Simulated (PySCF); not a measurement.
Species: Ag(PMe3)(CN), C4H9AgNP (singlet state).
Structure used (PBE0-D3(BJ)/def2-SVP), in Å, numbered top down from 1:
```xyz
16
C4H9AgNP angstrom
Ag     0.0030   -0.0078   -2.2526
P     -0.0043   -0.0031    0.1213
C     -0.9801    1.3433    0.8796
C     -0.6852   -1.5163    0.8868
C      1.6435    0.1666    0.8929
H     -0.9584    1.2842    1.9787
H     -2.0207    1.2769    0.5319
H     -0.5752    2.3135    0.5576
H     -1.7275   -1.6521    0.5643
H     -0.1086   -2.3882    0.5461
H     -0.6484   -1.4609    1.9858
H      2.2858   -0.6643    0.5671
H      2.1081    1.1058    0.5597
H      1.5723    0.1638    1.9916
C      0.0217   -0.0064   -4.2900
N      0.0397    0.0110   -5.4545
```

The calculation used PBE0-D3(BJ)/def2-SVP geometry optimisation, gas phase, def2 core potentials past Kr in PySCF.

Masses are those of the commonest isotopes; rigid-rotor values at the optimised geometry. 

(1) Give the principal moments of inertia and the rotational constants in MHz.

(2) Classify the top.

(3) Where do the R-branch lines fall?

## Answers

(1) Ia = 141.26, Ib = 791.74, Ic = 791.84 u·Å²; 505379 MHz·u·Å²/I gives A = 3578, B = 638.3, C = 638.2 MHz.

(2) A prolate symmetric top, as the point group C3v requires two equal moments. Ray's parameter κ = (2B − A − C)/(A − C) = -1.000; −1 is the prolate and +1 the oblate limit.

(3) The dipole of 12.05 D lies along the symmetry axis, so ΔK = 0 and J+1 ← J falls at 2B(J+1) for every K: 1.28 GHz, 2.55 GHz, 3.83 GHz, 5.11 GHz, 6.38 GHz for J = 0 to 4.

Stationary, but not proved a minimum. Zero-point vibration and centrifugal distortion are left out.

Timing: the PBE0-D3(BJ)/def2-SVP geometry optimisation behind this (16 atoms in its input) took 1.8 min (wall time) on one thread of Arm Neoverse V1, with a peak memory of 0.68 GiB. The host was shared with other jobs, which can slow a run.
